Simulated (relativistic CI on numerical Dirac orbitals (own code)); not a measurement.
**Electric-dipole transitions in Ac²¹⁺**

These numbers are calculated, not measured: Dirac-Coulomb-Breit CI, orbitals from a KLI potential per configuration, model QED (radiative potential, 1s self-energy scaled to tabulated hydrogen-like ionisation energies), unscaled Slater integrals (own radial code, finite nucleus).

Configuration list (outside the closed core [Kr] 4d10 4f14): 5s2.5p6, 5s2.5p5.5d, 5s.5p6.5d, 5s2.5p5.5f, 5s.5p6.5f, 5s2.5p5.5g, 5s2.5p5.6s, 5s.5p6.5g, 5s2.5p5.6p, 5p6.5d2, 5p5.5d3, 5p5.5d2.5f, 5p5.5d2.5g, 5p5.5d2.6s. Double excitations out of closed p, d and f shells are left out; levels of such configurations are missing from the list, as are those of other unlisted configurations, and high levels can miss mixing partners. These lack a partner that the ground configuration has and come out too high: 5s2.5p5.6p.

```tsv
λ vac (nm)	Lower	Upper	A (s⁻¹)	E lower (cm⁻¹)	E upper (cm⁻¹)
8.1066	5s2.5p6 1S_0 [1]	5s2.5p5.5d 1P°_1 [13]	1.64e+12	0	1233557
9.4353	5s2.5p5.5d 3P°_0 [2]	5s2.5p5.5f 3D_1 [24]	4.57e+11	699568	1759417
9.6139	5s2.5p5.5d 3P°_1 [3]	5s2.5p5.5f 3D_1 [24]	5.83e+11	719252	1759417
9.8651	5s2.5p5.5d 3F°_3 [4]	5s.5p6.5d 1D_2 [22]	2.74e+11	734284	1747956
9.9246	5s2.5p5.5d 3D°_2 [5]	5s.5p6.5d 1D_2 [22]	3.05e+11	740363	1747956
9.9697	5s2.5p5.5d 1D°_2 [7]	5s.5p6.5d 1D_2 [27]	3.63e+11	799046	1802082
9.9959	5s2.5p5.5d 3F°_4 [6]	5s.5p6.5d 3D_3 [26]	2.53e+11	786889	1787296
10.032	5s2.5p5.5d 3F°_2 [10]	5s2.5p5.5f 3G_3 [36]	5.35e+11	1134750	2131547
10.041	5s2.5p5.5d 3D°_2 [5]	5s2.5p5.5f 1F_3 [21]	3.52e+11	740363	1736273
10.119	5s2.5p5.5d 1D°_2 [7]	5s.5p6.5d 3D_3 [26]	3.82e+11	799046	1787296
10.129	5s2.5p5.5d 3F°_3 [4]	5s2.5p5.5f 3G_4 [19]	5.16e+11	734284	1721518
10.346	5s2.5p5.5f 3G_5 [20]	5s.5p6.5f 3F°_4 [53]	3.44e+11	1724839	2691385
10.381	5s2.5p5.5d 3D°_3 [8]	5s.5p6.5d 3D_3 [26]	2.74e+11	823988	1787296
10.584	5s2.5p5.5d 3P°_2 [11]	5s2.5p5.5f 3D_3 [38]	5.57e+11	1208871	2153671
10.662	5s2.5p5.5d 3F°_4 [6]	5s2.5p5.5f 3G_5 [20]	4.94e+11	786889	1724839
10.713	5s2.5p5.5d 3F°_3 [12]	5s2.5p5.5f 3G_4 [37]	4.94e+11	1218816	2152275
10.715	5s2.5p5.5f 3D_1 [24]	5s.5p6.5f 3F°_2 [54]	7.11e+11	1759417	2692728
10.757	5s2.5p5.5d 3D°_3 [8]	5s2.5p5.5f 3F_4 [23]	4.50e+11	823988	1753583
10.977	5s.5p6.5d 1D_2 [27]	5s.5p6.5f 1F°_3 [55]	6.97e+11	1802082	2713114
11.061	5s.5p6.5d 3D_3 [26]	5s.5p6.5f 3F°_4 [53]	5.02e+11	1787296	2691385
11.096	5s2.5p6 1S_0 [1]	5s2.5p5.5d 3D°_1 [9]	4.96e+11	0	901252
11.101	5s2.5p5.5d 3D°_1 [9]	5s.5p6.5d 1D_2 [27]	3.46e+11	901252	1802082
12.384	5s.5p6.5d 3D_3 [18]	5s2.5p5.5g 3F°_4 [47]	2.31e+11	1691351	2498854
12.765	5s2.5p5.5f 3G_3 [36]	5s2.5p5.5g 3H°_4 [56]	3.62e+11	2131547	2914921
12.852	5s2.5p5.5f 3G_4 [19]	5s2.5p5.5g 3H°_5 [48]	3.52e+11	1721518	2499589
12.859	5s2.5p5.5f 1F_3 [21]	5s2.5p5.5g 1G°_4 [49]	3.31e+11	1736273	2513946
13.003	5s2.5p5.5f 3D_3 [38]	5s2.5p5.5g 3F°_4 [58]	4.16e+11	2153671	2922713
13.021	5s2.5p5.5f 3G_5 [20]	5s2.5p5.5g 3H°_6 [46]	3.56e+11	1724839	2492836
13.049	5s2.5p5.5f 3G_4 [37]	5s2.5p5.5g 3H°_5 [57]	3.57e+11	2152275	2918605
13.114	5s2.5p5.5f 3F_4 [23]	5s2.5p5.5g 3G°_5 [50]	3.35e+11	1753583	2516114
```

Terms are leading LS components. Brackets give the number of a level in order of energy, since labels repeat. The list gives strong lines, with weight on those to low levels, without lines whose two gauges differ by over a factor of 2.5, among the lowest 182 of 1262 levels, so that lines to higher ones, which can be the strongest, are missing. Levels whose partners in the same complex of configurations lie outside the list can be far off, and so can their lines. Rates are taken at the computed energies, electric ones in the length gauge.

At this charge energies of transitions that change n are usually good to better than 1 %, and those within a shell (Δn = 0) to a few per cent.

LS names give the leading component of a level, which can be under half, so a name can repeat, a term be missing and a line seem to break the LS rules.

Time and hardware: the run behind this took 2.4 s of wall time on one thread of Arm Neoverse N1. The host was shared with other jobs, which can slow a run.
